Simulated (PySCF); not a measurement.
**Solvent effects on NMR parameters**

Geometry:
```tsv
atom	x (Å)	y (Å)	z (Å)
O1	-1.777	-0.232	-1.722
C2	-1.349	-0.668	-0.470
C3	0.068	-0.223	-0.219
C4	0.562	0.921	-0.848
C5	1.858	1.357	-0.582
C6	2.663	0.658	0.317
C7	2.170	-0.484	0.948
C8	0.877	-0.923	0.678
C9	-2.292	-0.124	0.603
F10	-2.019	-0.637	1.801
F11	-2.251	1.200	0.696
F12	-3.557	-0.465	0.293
H13	-2.713	-0.448	-1.814
H14	-1.405	-1.771	-0.371
H15	-0.077	1.455	-1.553
H16	2.243	2.250	-1.080
H17	3.679	1.002	0.524
H18	2.798	-1.038	1.650
H19	0.492	-1.820	1.171
```

GIAO PBE0/pcSseg-1 in PySCF 2.14.0 with density-fitted response routines on one PBE0-D3(BJ)/def2-SVP conformer, non-relativistic, equivalent nuclei averaged. Solvents enter as an IEF-PCM continuum (chloroform with ε = 4.7, acetonitrile with ε = 35.7, dimethylsulfoxide with ε = 46.8) around the gas-phase geometry. Shifts are referred to TMS, CFCl3 computed in the same medium.

Gas phase, δ in ppm: C3 137.9, C6 135.0, C5/C7 133.6, C4/C8 133.6, C9 129.8, C2 75.2, F10/F11/F12 -95.3, H15/H19 7.77, H16/H18 7.57, H17 7.55, H14 4.76, H13 1.50. Dipole moment 1.18 D.

Question: How does each δ change in the continuum?

Answer: 
```tsv
atoms	environment	Δδ, chloroform	Δδ, acetonitrile	Δδ, dimethylsulfoxide
C3	substituted aromatic carbon	+1.3	+1.9	+2.0
C6	aromatic CH	+1.2	+1.7	+1.7
C5/C7	aromatic CH	+1.3	+1.8	+1.8
C4/C8	aromatic CH	+0.7	+0.9	+0.9
C9	CF3 carbon	+1.0	+1.4	+1.4
C2	sp3 CH bonded to O, on an aromatic ring	0.0	0.0	0.0
F10/F11/F12	fluorine of a CF3 group	+1.4	+2.0	+2.0
H15/H19	hydrogen on an aromatic CH	+0.10	+0.15	+0.15
H16/H18	hydrogen on an aromatic CH	+0.16	+0.24	+0.24
H17	hydrogen on an aromatic CH	+0.17	+0.24	+0.24
H14	hydrogen on an sp3 CH bonded to O, on an aromatic ring	+0.26	+0.40	+0.40
H13	hydrogen on an alcohol oxygen	+0.57	+0.80	+0.81
```

Changes are relative to the gas phase. The dipole moment becomes 1.47 D in chloroform, 1.61 D in acetonitrile, 1.62 D in dimethylsulfoxide.

Question: Which of the listed nuclei move most (in ppm), and what does the model miss? (N and O are left out, as their reference compounds move with the solvent too.)

Answer: C3 (substituted aromatic carbon, +2.0 ppm) and F10/F11/F12 (fluorine of a CF3 group, +2.0 ppm) in dimethylsulfoxide. A continuum only polarises the solute; specific hydrogen bonds, the anisotropy of aromatic solvents and changes of geometry or conformer are outside it.

Timing: 4 timed runs behind this (PBE0/pcSseg-1 NMR shielding; inputs of 19 atoms) needed 28 to 53 s of wall time each, on 1 to 2 threads of Intel Xeon Platinum 8375C (where recorded). Some hosts were shared with other jobs, which can slow a run.
